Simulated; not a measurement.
Results of a calculation; reference values are marked as such.
The francium ion Fr79+, 8 electrons, occupied as [He] 2s2 2p4.

Code: a radial shooting solver on a logarithmic mesh with Libxc functionals. Model: Dirac Kohn-Sham, BLYP, spin-unpolarised, spherical densities, finite nucleus; open shells fill j = l - 1/2 first; Fermi nuclear charge, rms radius 5.6951 fm.

Energy parts (eV):
| part | energy |
|---|---|
| total | -389153.95 |
| kinetic | 496332.17 |
| electron-nucleus | -900689.55 |
| Hartree | 19124.41 |
| exchange-correlation | -3920.98 |

Orbitals (lengths in bohr, moments of r in powers of bohr; <r^-3> diverges for s and p1/2; r(90%) holds 90 % of the orbital's charge):
orbital  occ.  eigenvalue (eV)  r(90%)       <r^4>  <r^-3>  small-component weight
1s1/2       2        -109973.5  0.0272   2.603e-07       -                1.12e-01
2s1/2       2        -26539.70  0.0945  0.00003291       -                2.72e-02
2p1/2       2        -26066.44  0.0818  0.00001869       -                2.72e-02
2p3/2       2        -22990.21  0.0935  0.00003165   30690                2.38e-02

The highest occupied level is 2p3/2 at -22990 eV. For comparison, the ionisation energy in NIST's Atomic Spectra Database is 23170 eV (theoretical). In exact Kohn-Sham theory the highest level is minus the ionisation energy, but local and semilocal functionals leave it too shallow, through self-interaction and a potential that decays too fast; potentials with the right tail come closer. The electron density at the nucleus is 3.937e+06 e/bohr^3.

Beside tabulated values, note that spin-unpolarised runs miss the spin-polarisation part of the exchange energy of open shells.

Cost: the calculation behind this took 0.05 s of wall time on one thread (processor not recorded).
